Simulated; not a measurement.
Calculated with an electronic-structure code (gas phase, PBE0-D4/def2-TZVP geometries, no zero-point term in ΔE). CCSD(T)/CBS is the MP2 limit (def2-TZVPP, def2-QZVPP) plus CCSD(T) − MP2 in def2-TZVPP, frozen cores. Functionals use def2-TZVPP. Scalar relativity is left out up to krypton. Each species was taken in one conformer, which may not be the lowest.

Consider the ligand exchange at a Zn–C bond: `[SiH3]O[CH2][ZnH]` + silanol → `[SiH3][O][ZnH]` + `CO[SiH3]`.

```csv
species,PBE0 energy (Eh)
`[SiH3]O[CH2][ZnH]`,-2185.36687
`O[SiH3]`,-366.98944
`[SiH3][O][ZnH]`,-2146.14796
`CO[SiH3]`,-406.24839
```

(1) Work out ΔE.

(2) What do rigid-rotor, harmonic-oscillator terms from PBE0-D4/def2-TZVP frequencies (298.15 K, 1 bar) make of the CCSD(T)/CBS value? (Estimate.)

Largest T1 diagnostic among the species: 0.016.

Results:

(1) ΔE = (-2146.14796) + (-406.24839) − (-2185.36687) − (-366.98944) = -0.04004 Eh = -105.1 kJ/mol. CCSD(T)/CBS gives -113.2 kJ/mol.

(2) The calculation gave: ΔZPE = +4.4 kJ/mol, ΔH = -108.6 kJ/mol, ΔS = 19 J/(mol·K), ΔG = -114.3 kJ/mol. Modes under 50 cm⁻¹ make the entropy rough.

Leaving LDA and LC-ωPBE aside and taking each functional with its dispersion term where it has one, the values, not all of them listed here, spread over 22.5 kJ/mol, from BHLYP-D4 to revPBE-D4. From BLYP to BHLYP (50 % exact exchange), in def2-TZVPP and without D4, ΔE moves by −12.9 kJ/mol.

Wall times of runs on species here (6 to 10 atoms): revPBE-D4/def2-TZVPP single point (4 runs), 0.8 to 2.2 s each; PBE0-D4/def2-TZVP vibrational analysis (4 runs), 22 s to 2.2 min each. They ran on 2 to 4 threads (processor not recorded). The program was a development build.
